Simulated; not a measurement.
Charge is removed step by step from the 7s down level of neutral fermium, starting from [Rn] 5f12 7s(up 1, down 1). Calculated with a radial shooting solver on a logarithmic mesh with Libxc functionals: scalar-relativistic Kohn-Sham, PBEsol, spin-polarised, spherical densities, point nucleus; open shells are filled with parallel spins first (spin-orbit coupling, left out, can overturn this in heavy ions).

removed (e)  E - E(0) (eV)  eigenvalue (eV)  E minus straight line (eV)
0                    0.000           -4.036                       0.000
0.25                 1.158           -5.238                      -0.460
0.5                  2.619           -6.463                      -0.618
0.75                 4.388           -7.711                      -0.466
1                    6.473           -8.935                       0.000

Removing the whole electron costs 6.473 eV by Delta-SCF, against 4.036 eV from minus the eigenvalue at the starting occupation. Slater's transition state (half an electron removed) gives 6.463 eV. Integrating minus the eigenvalue over the occupation (Janak's theorem) gives 6.474 eV. In this scalar-relativistic scheme the density is built from large components alone, so the theorem holds only approximately. The mean slope of the eigenvalue, de/dn, is 4.90 eV per electron. Ionisation energy of Fm in the NIST Atomic Spectra Database: 6.5 eV (semi-empirical).

Cost: 5 timed runs behind this needed 0.41 to 0.44 s of wall time each (median 0.42 s), on one thread (processor not recorded).
